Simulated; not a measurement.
Born–Oppenheimer molecular dynamics of ClFGeH2 (5 atoms, charge 0, multiplicity 1). It starts at the highest image of a converged band. Of that band: Neighbouring images differ by up to 1.7 eV, so the band resolves the path poorly. A vibrational analysis at the climbing image gives one clearly imaginary mode, 1354i cm⁻¹: a first-order saddle point.

Level of theory: RKS B3LYP-D4/def2-TZVP.

```yaml
ensemble: NVE (velocity Verlet)
time_step: 0.5 fs
steps_asked: 200
starting_velocities_drawn_for: 300 K
seed: 11853
```

Frames 2.5 fs apart, positions in Å, forces in eV/Å.

Velocities at 70.0 fs (Å/ps):

```
Ge 2.59 0.87 -0.57
H -74.41 -18.32 61.05
F -6.10 -0.56 -2.77
H -10.18 -2.34 14.63
Cl 0.37 -0.90 0.50
```

```xyz
5
Properties=species:S:1:pos:R:3:forces:R:3 time_fs=70.0 energy_less_start_eV=-0.478 T=1533
Ge -0.292 0.089 0.346 2.61 -0.75 2.57
H -0.062 0.202 1.981 -0.35 -0.47 -1.46
F 1.794 -0.217 0.257 -3.40 1.09 -0.51
H -1.572 1.019 0.122 1.11 0.16 -0.71
Cl -0.833 -1.680 -0.714 0.03 -0.03 0.11
5
Properties=species:S:1:pos:R:3:forces:R:3 time_fs=72.5 energy_less_start_eV=-0.438 T=1430
Ge -0.285 0.091 0.346 2.26 -1.08 3.21
H -0.254 0.143 2.081 0.12 -0.41 -2.12
F 1.773 -0.216 0.250 -3.54 1.18 -0.33
H -1.563 1.018 0.137 1.12 0.28 -0.82
Cl -0.832 -1.682 -0.712 0.04 0.02 0.07
5
Properties=species:S:1:pos:R:3:forces:R:3 time_fs=75.0 energy_less_start_eV=-0.709 T=2129
Ge -0.275 0.092 0.348 2.12 -1.63 3.00
H -0.440 0.059 2.058 0.56 -0.28 -1.94
F 1.741 -0.212 0.241 -3.56 1.26 -0.16
H -1.489 1.036 0.102 0.85 0.60 -0.93
Cl -0.831 -1.684 -0.711 0.03 0.06 0.04
5
Properties=species:S:1:pos:R:3:forces:R:3 time_fs=77.5 energy_less_start_eV=-1.235 T=3484
Ge -0.264 0.092 0.353 2.10 -2.07 1.82
H -0.593 -0.041 1.923 0.74 -0.16 -0.87
F 1.698 -0.204 0.232 -3.44 1.28 0.02
H -1.364 1.089 0.011 0.62 0.87 -0.94
Cl -0.830 -1.686 -0.709 -0.01 0.07 -0.03
5
Properties=species:S:1:pos:R:3:forces:R:3 time_fs=80.0 energy_less_start_eV=-1.687 T=4647
Ge -0.251 0.090 0.359 2.02 -1.59 -0.81
H -0.705 -0.152 1.742 0.27 -0.17 1.33
F 1.644 -0.192 0.223 -3.04 1.21 0.23
H -1.200 1.192 -0.133 0.83 0.51 -0.57
Cl -0.829 -1.688 -0.708 -0.09 0.05 -0.17
5
Properties=species:S:1:pos:R:3:forces:R:3 time_fs=82.5 energy_less_start_eV=-1.951 T=5329
Ge -0.237 0.086 0.365 1.47 -0.41 -2.54
H -0.802 -0.272 1.634 -0.22 -0.09 2.23
F 1.581 -0.176 0.214 -2.13 1.00 0.41
H -0.986 1.321 -0.309 1.05 -0.47 0.27
Cl -0.828 -1.690 -0.707 -0.17 -0.03 -0.37
5
Properties=species:S:1:pos:R:3:forces:R:3 time_fs=85.0 energy_less_start_eV=-2.078 T=5652
Ge -0.221 0.083 0.369 -0.46 0.03 -1.64
H -0.905 -0.394 1.645 0.42 0.70 0.59
F 1.510 -0.157 0.207 -0.38 0.60 0.52
H -0.712 1.424 -0.470 0.67 -1.22 1.05
Cl -0.828 -1.692 -0.706 -0.24 -0.10 -0.52
5
Properties=species:S:1:pos:R:3:forces:R:3 time_fs=87.5 energy_less_start_eV=-1.758 T=4830
Ge -0.206 0.079 0.371 -3.09 0.21 -0.72
H -0.984 -0.475 1.695 1.00 1.31 -0.60
F 1.439 -0.136 0.202 2.56 -0.05 0.50
H -0.399 1.457 -0.570 -0.16 -1.34 1.38
Cl -0.828 -1.694 -0.707 -0.32 -0.13 -0.57
5
Properties=species:S:1:pos:R:3:forces:R:3 time_fs=90.0 energy_less_start_eV=-1.195 T=3379
Ge -0.193 0.075 0.373 -6.26 0.50 -0.18
H -1.005 -0.481 1.714 1.10 1.41 -0.86
F 1.377 -0.115 0.198 6.66 -0.98 0.40
H -0.097 1.413 -0.590 -1.11 -0.80 1.19
Cl -0.828 -1.697 -0.708 -0.38 -0.13 -0.55
5
Properties=species:S:1:pos:R:3:forces:R:3 time_fs=92.5 energy_less_start_eV=-0.613 T=1880
Ge -0.186 0.072 0.374 -9.04 0.71 0.05
H -0.963 -0.404 1.685 0.72 1.10 -0.38
F 1.335 -0.098 0.195 10.69 -2.06 0.33
H 0.139 1.325 -0.540 -1.94 0.35 0.49
Cl -0.829 -1.699 -0.710 -0.43 -0.10 -0.48
5
Properties=species:S:1:pos:R:3:forces:R:3 time_fs=95.0 energy_less_start_eV=-0.290 T=1049
Ge -0.185 0.069 0.376 -9.09 0.80 -0.84
H -0.881 -0.263 1.637 -0.24 0.40 1.10
F 1.327 -0.086 0.194 12.08 -2.75 0.42
H 0.261 1.258 -0.463 -2.30 1.55 -0.36
Cl -0.831 -1.702 -0.713 -0.44 0.00 -0.32
5
Properties=species:S:1:pos:R:3:forces:R:3 time_fs=97.5 energy_less_start_eV=-0.701 T=2109
Ge -0.193 0.068 0.376 -6.05 0.64 -1.95
H -0.812 -0.097 1.654 -0.80 0.01 2.02
F 1.356 -0.084 0.194 9.43 -2.45 0.56
H 0.248 1.279 -0.404 -2.18 1.60 -0.58
Cl -0.833 -1.705 -0.717 -0.40 0.21 -0.06
```

Of the whole run (100 fs, mean temperature of the second half 2855 K): The conserved energy stayed within 0.62 meV per atom of its start (net change -0.61 meV per atom), so the integration is sound. The kinetic energy rose, since the run started high on the potential surface and went downhill. A run of 0.1 ps of so small a system gives no equilibrium averages. The orbitals stay closed-shell, which can raise the energy where a bond breaks towards radicals; this wasn't checked here.

The run took 3.5 min on 4 threads of Arm Neoverse V2, on a shared host, peak memory 0.27 GiB.
